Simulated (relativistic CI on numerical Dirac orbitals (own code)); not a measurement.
Line list: Electric-dipole lines, At44+

Calculated at this level of theory: Dirac-Coulomb-Breit CI, KLI orbitals optimised for each configuration, model QED (radiative potential, 1s self-energy scaled to tabulated hydrogen-like ionisation energies), unscaled Slater integrals (own radial code, finite nucleus).

Configuration list (outside the closed core [Ar] 3d10): 4s²4p⁶4d⁵, 4s²4p⁶4d⁴4f, 4s²4p⁵4d⁶, 4s4p⁶4d⁶, 4s²4p⁵4d⁵4f, 4s4p⁶4d⁵4f, 4s²4p⁶4d⁴5s, 4s²4p⁶4d³4f5s, 4s²4p⁶4d⁴5p, 4s²4p⁶4d⁴5d, 4s²4p⁵4d⁵5s, 4p⁶4d⁶4f, 4s²4p⁶4d⁴5f, 4s²4p⁶4d³5s5p, 4s4p⁶4d⁴4f5s, 4s²4p⁶4d⁴5g, 4s²4p⁶4d⁴6s, 4p⁶4d⁷, 4p⁵4d⁸, 4p⁵4d⁷4f, 4s²4p⁶4d³5s², 4s²4p⁶4d²4f5s², 4s²4p⁵4d³4f5s², 4s4p⁶4d³4f5s². Double excitations out of closed p, d and f shells are left out; levels of such configurations are missing from the list, as are those of other unlisted configurations, and high levels can miss mixing partners. These lack a partner that the ground configuration has and come out too high: 4s²4p⁵4d⁵5s.

```
λ vac (Å)                 Lower                      Upper   A (s⁻¹)        gf  Branching (%)
   37.952   4s²4p⁶4d⁵ ⁴G7/2 [3]   4s²4p⁶4d⁴4f ²G°9/2 [337]  1.18e+12  2.55e+00           25.0
   38.012   4s²4p⁶4d⁵ ⁶S5/2 [2]   4s²4p⁶4d⁴4f ⁴D°7/2 [302]  1.82e+12  3.15e+00           57.6
   38.014  4s²4p⁶4d⁵ ²H11/2 [4]  4s²4p⁶4d⁴4f ²H°11/2 [339]  1.45e+12  3.78e+00           31.6
   38.058   4s²4p⁶4d⁵ ²D5/2 [1]   4s²4p⁶4d⁴4f ²D°5/2 [190]  5.31e+12  6.92e+00           99.9
   38.101   4s²4p⁶4d⁵ ⁶S5/2 [2]   4s²4p⁶4d⁴4f ⁶P°3/2 [299]  2.14e+12  1.86e+00           76.8
   38.214   4s²4p⁶4d⁵ ²D5/2 [1]   4s²4p⁶4d⁴4f ²D°3/2 [182]  4.70e+12  4.12e+00           99.8
   38.265   4s²4p⁶4d⁵ ⁴G7/2 [3]   4s²4p⁶4d⁴4f ²D°5/2 [319]  2.40e+12  3.16e+00           73.0
   38.268   4s²4p⁶4d⁵ ²F7/2 [9]   4s²4p⁶4d⁴4f ²G°9/2 [359]  4.02e+12  8.83e+00           86.4
   38.302   4s²4p⁶4d⁵ ⁶S5/2 [2]   4s²4p⁶4d⁴4f ⁶P°5/2 [294]  3.27e+12  4.32e+00           88.6
   38.315   4s²4p⁶4d⁵ ²G9/2 [6]  4s²4p⁶4d⁴4f ²H°11/2 [339]  3.15e+12  8.32e+00           68.4
   38.340   4s²4p⁶4d⁵ ²D5/2 [7]   4s²4p⁶4d⁴4f ²D°5/2 [348]  2.42e+12  3.20e+00           62.0
   38.342  4s²4p⁶4d⁵ ²H11/2 [4]  4s²4p⁶4d⁴4f ²I°13/2 [321]  3.95e+12  1.22e+01          100.0
   38.353   4s²4p⁶4d⁵ ²G9/2 [6]   4s²4p⁶4d⁴4f ²G°9/2 [337]  2.78e+12  6.12e+00           58.7
   38.365   4s²4p⁶4d⁵ ²D5/2 [1]     4s²4p⁵4d⁶ ²F°7/2 [177]  1.03e+12  1.82e+00           96.4
   38.385  4s²4p⁶4d⁵ ²D3/2 [10]   4s²4p⁶4d⁴4f ²F°5/2 [388]  2.88e+12  3.82e+00           92.8
   38.399   4s²4p⁶4d⁵ ²D5/2 [1]   4s²4p⁶4d⁴4f ⁴D°7/2 [174]  2.84e+12  5.02e+00           98.3
   38.485   4s²4p⁶4d⁵ ⁴D3/2 [5]   4s²4p⁶4d⁴4f ⁴F°5/2 [316]  3.34e+12  4.45e+00           81.1
   38.626  4s²4p⁶4d⁵ ²H11/2 [4]  4s²4p⁶4d⁴4f ²H°11/2 [311]  3.40e+12  9.13e+00           79.5
   38.669   4s²4p⁶4d⁵ ⁴G7/2 [3]   4s²4p⁶4d⁴4f ⁴F°9/2 [304]  2.78e+12  6.22e+00           67.2
   38.771  4s²4p⁶4d⁵ ²H11/2 [4]   4s²4p⁶4d⁴4f ⁴F°9/2 [304]  1.07e+12  2.41e+00           25.9
```

Terms are leading LS components. Brackets give the number of a level in order of energy, since labels repeat. The list gives strong lines, with weight on those to low levels, without lines whose two gauges differ by over a factor of 2.5, among the lowest 400 of 10805 levels, so that lines to higher ones, which can be the strongest, are missing. Levels whose partners in the same complex of configurations lie outside the list can be far off, and so can their lines. Rates are taken at the computed energies, electric ones in the length gauge.

At this charge energies of transitions that change n are usually good to better than 1 %, and those within a shell (Δn = 0) to a few per cent.

LS names give the leading component of a level, which can be under half, so a name can repeat, a term be missing and a line seem to break the LS rules.

Time and hardware: the calculation behind this took 16 s on one thread of AMD EPYC 7R43 (Zen 3). The host was shared with other jobs, which can slow a run.
